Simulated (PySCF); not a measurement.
## Field gradients at the hydrogen positions

Compound: C₇H₁₃FSi.
Cartesian coordinates in Å at the GFN2-xTB level; atoms count from 1:
```
atom  x, y, z in Å
C1    -3.611    1.187   -0.727
C2    -2.337    1.191   -0.513
C3    -1.060    1.141   -0.276
Si4   -0.236   -0.314    0.600
C5    -1.528   -1.732    0.707
F6    -2.576   -1.363    1.527
C7     1.263   -0.980   -0.379
C8     2.597   -0.348    0.016
C9     2.635    1.149   -0.253
H10   -4.305    1.583   -0.003
H11   -4.037    0.791   -1.634
H12   -0.442    1.977   -0.575
H13    0.144    0.037    1.978
H14   -1.117   -2.650    1.136
H15   -1.971   -1.972   -0.263
H16    1.108   -0.827   -1.449
H17    1.338   -2.060   -0.231
H18    3.404   -0.830   -0.543
H19    2.782   -0.528    1.077
H20    2.409    1.351   -1.298
H21    1.907    1.666    0.366
H22    3.622    1.551   -0.033
```

Level: PBE0/pcSseg-1 (PySCF, non-relativistic); Q(2H) = 0.00286 b; rigid geometry, the same for H and D, with no vibrational averaging.

Question: Rank these positions by the coupling χzz of a deuteron there, largest first.
A. H13 (Si–H hydrogen)
B. H15 (methylene hydrogen)
C. H10 (hydrogen on carbon)
D. H12 (hydrogen on carbon)
E. H21 (methyl hydrogen)

Answer: C (228 kHz), D (224 kHz), E (212 kHz), B (201 kHz), A (105 kHz).

Q: Give the electric field gradient Vzz (the principal value of largest size), its asymmetry and the 2H coupling at each hydrogen.

A: 
| atom | bonded to | bond length (Å) | Vzz (au) | η | χzz (kHz) |
| --- | --- | --- | --- | --- | --- |
| H10 | C1 | 1.077 | 0.3394 | 0.07 | 228 |
| H11 | C1 | 1.078 | 0.3393 | 0.07 | 228 |
| H12 | C3 | 1.083 | 0.3327 | 0.05 | 224 |
| H13 | Si4 | 1.472 | 0.1569 | 0.01 | 105 |
| H14 | C5 | 1.093 | 0.3000 | 0.10 | 202 |
| H15 | C5 | 1.093 | 0.2998 | 0.10 | 201 |
| H16 | C7 | 1.092 | 0.3104 | 0.03 | 209 |
| H17 | C7 | 1.092 | 0.3119 | 0.02 | 210 |
| H18 | C8 | 1.094 | 0.3013 | 0.02 | 202 |
| H19 | C8 | 1.092 | 0.3035 | 0.02 | 204 |
| H20 | C9 | 1.088 | 0.3138 | 0.02 | 211 |
| H21 | C9 | 1.087 | 0.3155 | 0.03 | 212 |
| H22 | C9 | 1.088 | 0.3156 | 0.01 | 212 |

Q: Average by the element that carries the hydrogen.

A: on C: 212 kHz over 12 positions, mean bond length 1.088 Å; on Si: 105 kHz over 1 position, mean bond length 1.472 Å.

Q: How does χzz go with the bond length over the 12 C–H bonds?

A: A straight-line fit has a slope of -16.2 kHz for each 0.01 Å, with a correlation coefficient of -0.97, over lengths from 1.077 to 1.094 Å. The longer bonds have the smaller couplings here.

Q: A static deuteron (I = 1) shows a doublet split by (3/2)χ, (3/4)χ(1 + η) and (3/4)χ(1 − η) with the field along z, y and x of the gradient. What are these for H16?

A: With |χ| = 208.6 kHz and η = 0.033: 313, 162 and 151 kHz, to first order and without motion.

Isolated species at its GFN2-xTB geometry (one conformer only). GFN2-xTB bond lengths can be off by several hundredths of an ångström, more for odd bonds, and the gradients follow them. With so small a basis the couplings can be 20 % off.

Timing: the PBE0/pcSseg-1 NMR shielding run behind this (22 atoms in its input) needed 45 s of wall time on one thread of Arm Neoverse V2, with a peak memory of 1.1 GiB. The host was shared with other jobs, which can slow a run.
